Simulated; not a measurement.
`C[BH][GeH2][F]` + H₂O → `[OH][GeH2][F]` + `BC`  (formal hydrolysis of a Ge–B bond)

Isolated molecules relaxed with PBE0-D4/def2-TZVP; ΔE leaves out vibrations. CCSD(T)/CBS adds triple-zeta CCSD(T) − MP2 to the extrapolated MP2 energy (def2 sets, frozen cores). This one scheme is used for every species. For Ge outer-core shells are correlated without core-valence functions, which leaves a few kJ/mol of doubt a bond. Scalar relativity is left out up to krypton. One conformer a species, not always the lowest.

```
             level  ΔE (eV)
SCS-MP2/def2-TZVPP    -0.61
     MP2/CBS(def2)    -0.50
```

Q: What does CCSD(T)/CBS give? (Estimate.)

A: The calculation gave: -0.44 eV. The listed levels differ from it by -0.17, -0.06 eV.

Largest T1 diagnostic among the species: 0.012.

In def2-TZVPP, CCSD(T) changes the Hartree–Fock value by +0.21 eV (the triples alone add +0.01 eV) and MP2 changes it by +0.16 eV. The D4 term adds +0.04 eV with B3LYP and +0.03 eV with PBE0; it sums over pairs of atoms, weighted by their polarisabilities, and B3LYP, whose exchange is more repulsive, gets the larger term.

B3LYP here is the variant with VWN-RPA as its local correlation; programs differ in this.

CCSD(T)/CBS has its own doubt, a few kJ/mol and more with outer-core shells, so smaller differences from it don't rank the levels.

Wall times of runs on species here (3 to 10 atoms): PBE0-D4/def2-TZVPP single point (4 runs), 0.2 to 2.4 s each on 2 to 4 threads; PBE0-D4/def2-TZVP vibrational analysis (3 runs), 0.8 to 44 s each on 2 threads. They ran on AMD EPYC 7R13 or Arm Neoverse V1 (where recorded). Some hosts were shared, and the program was a development build.
